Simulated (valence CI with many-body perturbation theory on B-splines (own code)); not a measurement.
# Which ion has this spectrum?

A relativistic CI+MBPT calculation for an atom or ion with 41 electrons gives these levels (eV):

| J | Parity | E | g |
| --- | --- | --- | --- |
| 5/2 | even | 0.00 | 1.21 |
| 5/2 | even | 169.19 | 1.30 |
| 7/2 | even | 177.05 | 1.17 |
| 11/2 | even | 178.43 | 1.08 |
| 3/2 | even | 178.59 | 1.09 |
| 9/2 | even | 182.50 | 1.12 |
| 5/2 | even | 185.56 | 1.11 |
| 7/2 | even | 188.25 | 1.05 |
| 1/2 | even | 189.65 | 1.66 |
| 3/2 | even | 202.73 | 0.81 |
| 5/2 | even | 345.22 | 1.35 |
| 7/2 | even | 352.04 | 1.20 |
| 11/2 | even | 352.65 | 1.09 |
| 9/2 | even | 353.88 | 1.14 |

The energies are calculated, and their last digits are not significant.

**Question.** Which is it?
A. Mc74+
B. Lv75+
C. Ts76+
D. Og77+

**Answer.** A. Mc74+, ground level (4d3/2^4 4d5/2) J=5/2.

Cost: the run behind this took 2.5 min on one thread of Intel Xeon at 2.3 GHz. The host was shared with other jobs.
